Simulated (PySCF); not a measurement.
The aim was a calculation of C7H13O (SMILES CCC[CH]CC(C)=O), doublet, at a GFN2-xTB geometry with PBE0/STO-3G (PySCF).

The PySCF input:
```python
from pyscf import gto, scf, dft

mol = gto.M(
    atom='''
C     3.380275   -0.335831   -0.680434
C     2.168568    0.573666   -0.522580
C     1.157056   -0.008504    0.461565
C    -0.044975    0.828469    0.641203
C    -1.230011    0.283699    1.322973
C    -1.771085   -0.392653    0.064578
C    -2.750381    0.436844   -0.725886
O    -1.391843   -1.493195   -0.281550
H     4.087486    0.087686   -1.389687
H     3.074785   -1.314824   -1.042667
H     3.887664   -0.466241    0.273221
H     2.492681    1.556172   -0.171003
H     1.687195    0.708184   -1.493604
H     1.645501   -0.176962    1.431558
H     0.834134   -1.004166    0.116838
H    -0.127438    1.759956    0.106681
H    -1.911080    1.037686    1.709351
H    -0.975379   -0.456076    2.079706
H    -2.823545    0.058521   -1.742632
H    -2.463329    1.484247   -0.738371
H    -3.730618    0.357232   -0.255505
''',
    basis='sto-3g',
    charge=0,
    spin=1,
    verbose=4,
)

mf = dft.UKS(mol)
mf.xc = 'pbe0'
mf.grids.level = 0
mf.kernel()
mf.analyze()
```

It wrote (shortened):

```
PySCF version 2.14.0

[INPUT] verbose = 4
[INPUT] num. atoms = 21
[INPUT] num. electrons = 63
[INPUT] charge = 0
[INPUT] spin (= nelec alpha-beta = 2S) = 1
[INPUT] symmetry False subgroup None
[INPUT] Mole.unit = angstrom
[INPUT] Symbol           X                Y                Z      unit          X                Y                Z       unit  Magmom
[...]
nuclear repulsion = 374.296571774426
number of shells = 37
number of NR pGTOs = 159
number of NR cGTOs = 53
basis = sto-3g
ecp = {}

******** <class 'pyscf.dft.uks.UKS'> ********
method = UKS
initial guess = minao
damping factor = 0
level_shift factor = 0
DIIS = <class 'pyscf.scf.diis.CDIIS'>
diis_start_cycle = 1
diis_space = 8
diis_damp = 0
SCF conv_tol = 1e-09
SCF conv_tol_grad = None
SCF max_cycles = 50
direct_scf = True
direct_scf_tol = 1e-13
number electrons alpha = 32  beta = 31
XC library pyscf.dft.libxc version 7.1.2
    S. Lehtola, C. Steigemann, M. J. T. Oliveira, and M. A. L. Marques,  SoftwareX 7, 1–5 (2018)
XC functionals = pbe0
    C. Adamo and V. Barone,  J. Chem. Phys. 110, 6158 (1999)
    M. Ernzerhof and G. E. Scuseria,  J. Chem. Phys. 110, 5029 (1999)
radial grids:
    Treutler-Ahlrichs [JCP 102, 346 (1995); DOI:10.1063/1.469408] (M4) radial grids

becke partition: Becke, JCP 88, 2547 (1988); DOI:10.1063/1.454033
pruning grids: <function nwchem_prune>
grids dens level: 0
symmetrized grids: False
atomic radii adjust function: <function treutler_atomic_radii_adjust>
small_rho_cutoff = 0
Set gradient conv threshold to 3.16228e-05
tot grids = 16752
init E= -345.935620423612

cycle= 1 E= -344.880694232072  delta_E= 1.05  |g|= 0.465  |ddm|= 3.98
cycle= 2 E= -343.987073913826  delta_E= 0.894  |g|= 1.32  |ddm|= 2.05
cycle= 3 E= -345.030358247142  delta_E= -1.04  |g|= 0.137  |ddm|= 1.62
cycle= 4 E= -345.043859891966  delta_E= -0.0135  |g|= 0.0495  |ddm|= 0.298
cycle= 5 E= -345.046315299943  delta_E= -0.00246  |g|= 0.0131  |ddm|= 0.0983
cycle= 6 E= -345.046560071019  delta_E= -0.000245  |g|= 0.00562  |ddm|= 0.0413
cycle= 7 E= -345.046601807891  delta_E= -4.17e-05  |g|= 0.00142  |ddm|= 0.0175
cycle= 8 E= -345.046606076424  delta_E= -4.27e-06  |g|= 0.000672  |ddm|= 0.00468
cycle= 9 E= -345.046607610819  delta_E= -1.53e-06  |g|= 0.000309  |ddm|= 0.00327
cycle= 10 E= -345.046608024938  delta_E= -4.14e-07  |g|= 0.000141  |ddm|= 0.00192
cycle= 11 E= -345.046608096897  delta_E= -7.2e-08  |g|= 5.56e-05  |ddm|= 0.000857
[...]
converged SCF energy = -345.046608107365  <S^2> = 0.76538326  2S+1 = 2.0153246
Total Energy =                        -345.046608107364875
[...]
spin_pop of  16 H 1s        0.01238
spin_pop of  17 H 1s        0.01178
spin_pop of  18 H 1s        0.00122
spin_pop of  19 H 1s       -0.00039
spin_pop of  20 H 1s       -0.00183
 ** Mulliken Spin Density (per atom)  **
spin density of  0 C =     -0.00085
spin density of  1 C =      0.00382
spin density of  2 C =     -0.05325
spin density of  3 C =      0.90032
spin density of  4 C =     -0.03884
spin density of  5 C =     -0.01212
spin density of  6 C =      0.00413
spin density of  7 O =      0.13833
spin density of  8 H =     -0.00005
spin density of  9 H =      0.00008
spin density of  10 H =      0.00005
spin density of  11 H =     -0.00047
spin density of  12 H =     -0.00051
spin density of  13 H =      0.03545
spin density of  14 H =      0.03255
spin density of  15 H =     -0.03181
spin density of  16 H =      0.01238
spin density of  17 H =      0.01178
spin density of  18 H =      0.00122
spin density of  19 H =     -0.00039
spin density of  20 H =     -0.00183
 ** Mulliken pop alpha/beta on meta-lowdin orthogonal AOs **
 ** Mulliken pop       alpha | beta **
In total            32.00000 | 31.00000
 ** Mulliken atomic charges   ( Nelec_alpha | Nelec_beta ) **
charge of  0C =     -0.15166  (     3.07540      3.07625 )
charge of  1C =     -0.07545  (     3.03963      3.03581 )
charge of  2C =     -0.09283  (     3.01979      3.07304 )
charge of  3C =     -0.04373  (     3.47203      2.57171 )
charge of  4C =     -0.12194  (     3.04155      3.08039 )
charge of  5C =      0.12262  (     2.93263      2.94475 )
charge of  6C =     -0.18434  (     3.09424      3.09011 )
charge of  7O =     -0.14093  (     4.13963      4.00130 )
charge of  8H =      0.04952  (     0.47522      0.47526 )
charge of  9H =      0.05020  (     0.47494      0.47486 )
charge of  10H =      0.04847  (     0.47579      0.47574 )
charge of  11H =      0.04408  (     0.47772      0.47819 )
charge of  12H =      0.04433  (     0.47758      0.47809 )
charge of  13H =      0.04816  (     0.49365      0.45819 )
charge of  14H =      0.05654  (     0.48801      0.45545 )
charge of  15H =      0.04194  (     0.46313      0.49494 )
charge of  16H =      0.05751  (     0.47743      0.46506 )
charge of  17H =      0.06157  (     0.47510      0.46332 )
charge of  18H =      0.06210  (     0.46956      0.46834 )
charge of  19H =      0.05999  (     0.46981      0.47020 )
charge of  20H =      0.06385  (     0.46716      0.46899 )
Dipole moment(X, Y, Z, Debye): -0.32491,  1.48154,  0.29993
```

### Question
Why isn't this the intended calculation, and what should change?

### Answer
grids.level = 0 is too coarse. The run ends without an error, but with the wrong result: -345.04661 Eh against -345.01103 Eh for the correct input (-22.33 kcal/mol). Mend: leave the default.
```diff
 mf.xc = 'pbe0'
-mf.grids.level = 0
 mf.kernel()
```
